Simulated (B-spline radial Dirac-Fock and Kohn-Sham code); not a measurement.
## Cf⁵⁹⁺: scattering cross sections and density moments

System: californium as Cf⁵⁹⁺, 1s2 2s2 2p6 3s2 3p6 3d10 4s2 4p6 4d3.

Calculated with a B-spline atomic structure program, using Dirac-Fock densities.

```
Sum of ⟨r⟩                          : 5.802 bohr
Sum of ⟨r²⟩                         : 1.341 bohr²
Sum of ⟨1/r⟩                        : 760.47 per bohr
Langevin diamagnetic susceptibility : -1.06 × 10⁻⁶ cm³/mol
Lamb shielding (α²/3)Σ⟨1/r⟩         : 13500 ppm
```

Coherent scattering is the Thomson cross section weighted by f₀², without anomalous dispersion; incoherent scattering is Klein-Nishina weighted by S. The Lamb formula is the non-relativistic shielding expression. Electron correlation is left out. A dash stands where the photon energy is too low for the impulse approximation behind that column.

```
hν (keV)  coherent (b)  incoherent (b)  incoherent per electron (b)
       2          1005               –                            –
       5         971.7               –                            –
      10         868.0               –                            –
 17.4793         673.5               –                            –
      20         612.4           4.376                        0.112
      30         425.7           6.701                        0.172
     100         86.46           12.52                        0.321
    1000         1.473           7.991                        0.205
```

Incoherent scattering overtakes coherent scattering between 100 and 1000 keV.
